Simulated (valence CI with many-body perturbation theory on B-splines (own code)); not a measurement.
Results of a calculation; reference values are marked as such.
From CI to CI+MBPT in Cn⁸⁰⁺

Level of theory: relativistic CI+MBPT: four valence electrons over a frozen Dirac-Fock core [Ar] 3d10, a basis of 11 s, 11 p, 9 d, 7 f, 5 g, 2 h, 1 i functions for each j, with the one-electron correlation potential Σ1, the two-electron term Σ2, the three-electron term Σ3, Breit, model QED; selected CI, second order for the rest (own B-spline code, finite nucleus).

The last digits are not significant, and no measured levels were compared; by estimate large intervals hold to a few tenths of a per cent, small ones and those within an open d or f shell to about a per cent. The start configuration was taken from a lighter ion of the sequence.

Each rung adds one term. CI alone is the Dirac-Coulomb CI over the frozen core; QED comes last and gives the full result, which names the levels. Energies are above (4s^2 4p1/2^2) J=0 on the same rung, in Ry.

Levels are named by their leading jj configuration (3d3/2^4 stands for four electrons in 3d with j = 3/2), which in mixed levels can hold well under half, so a name can repeat and another be missing.

```tsv
Level	CI alone	+ Σ1	+ Σ2	+ Σ3	+ Breit	Full
(4s^2 4p1/2 4p3/2) J=1	70.29	70.36	70.41	70.41	69.64	69.64
(4s^2 4p1/2 4p3/2) J=2	70.82	70.88	70.93	70.93	70.15	70.14
(4s 4p1/2^2 4p3/2) J=2	85.76	85.81	85.85	85.86	85.54	85.10
(4s 4p1/2^2 4p3/2) J=1	87.60	87.64	87.63	87.64	87.31	86.89
(4s^2 4p1/2 4d3/2) J=2	92.19	92.22	92.26	92.26	91.46	91.30
(4s^2 4p1/2 4d3/2) J=1	94.88	94.92	94.84	94.84	94.07	93.90
(4s^2 4p1/2 4d5/2) J=2	106.24	106.30	106.27	106.27	105.31	105.18
(4s^2 4p1/2 4d5/2) J=3	106.45	106.50	106.49	106.49	105.49	105.37
(4s 4p1/2^2 4d3/2) J=1	107.80	107.81	107.83	107.83	107.53	106.94
(4s 4p1/2^2 4d3/2) J=2	108.39	108.40	108.41	108.41	108.09	107.50
(4s 4p1/2^2 4d5/2) J=3	121.55	121.58	121.56	121.56	121.03	120.47
(4s 4p1/2^2 4d5/2) J=2	122.61	122.64	122.60	122.60	122.10	121.53
(4s^2 4p1/2 4f5/2) J=3	129.07	129.12	129.10	129.09	128.01	127.85
(4s^2 4p1/2 4f5/2) J=2	129.96	130.01	129.98	129.97	128.92	128.76
(4s^2 4p1/2 4f7/2) J=3	133.75	133.81	133.78	133.77	132.60	132.45
(4s^2 4p1/2 4f7/2) J=4	133.83	133.90	133.88	133.87	132.66	132.52
(4s^2 4p3/2^2) J=2	141.59	141.72	141.81	141.82	140.28	140.28
(4s^2 4p3/2^2) J=0	142.75	142.88	142.96	142.96	141.45	141.45
(4s 4p1/2^2 4f5/2) J=2	144.73	144.75	144.72	144.71	144.13	143.53
```

(1) How does the ionisation energy move along the ladder, and which term matters most?

## Answers

(1) CI alone 7665.9, + Σ1 7668.6, + Σ2 7669.8, + Σ3 7669.6, + Breit 7651.8, + QED 7650.1 eV. The largest step is Breit, -17.7 eV.

The calculation behind this needed 3.8 min of wall time on one thread of Arm Neoverse V1. The host was shared with other jobs, which can slow a run.
